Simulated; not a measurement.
Question: The mean radii <r> (bohr) of the occupied orbitals of an atom or ion are listed with their occupations. Calculated with a radial shooting solver on a logarithmic mesh with Libxc functionals: scalar-relativistic Kohn-Sham, PBEsol, spin-polarised, spherical densities, finite nucleus; Fermi nuclear charge, rms radius of each element as measured or else 0.836 A^(1/3) + 0.57 fm.

| orbital | occ. | <r> |
|---|---|---|
| 1s down | 1 | 0.01260 |
| 1s up | 1 | 0.01260 |
| 2s up | 1 | 0.05284 |
| 2s down | 1 | 0.05284 |
| 2p up | 3 | 0.04998 |
| 2p down | 3 | 0.04998 |
| 3s up | 1 | 0.1362 |
| 3s down | 1 | 0.1362 |
| 3p up | 3 | 0.1415 |
| 3p down | 3 | 0.1414 |
| 3d up | 5 | 0.1289 |
| 3d down | 5 | 0.1289 |
| 4s up | 1 | 0.2879 |
| 4s down | 1 | 0.2881 |
| 4p up | 3 | 0.3094 |
| 4p down | 3 | 0.3096 |
| 4d up | 5 | 0.3151 |
| 4d down | 5 | 0.3154 |
| 4f up | 7 | 0.2979 |
| 4f down | 4 | 0.2983 |

Name the element and its charge. Open shells, if any, are filled with parallel spins first.

Answer: Z = 97, berkelium, charge +40: Bk40+ in [Kr] 4d10 4f11. The 1s radius gives Z: for a bare nucleus <r> = (2 gamma + 1)/(2Z) with gamma = sqrt(1 - (Z/c)^2), 0.01244 bohr for Z = 97, and screening makes it slightly larger (0.01260 here). The occupations add up to 57, and the charge is Z minus that.

Cost: the calculation behind this took 0.22 s of wall time on one thread (processor not recorded).
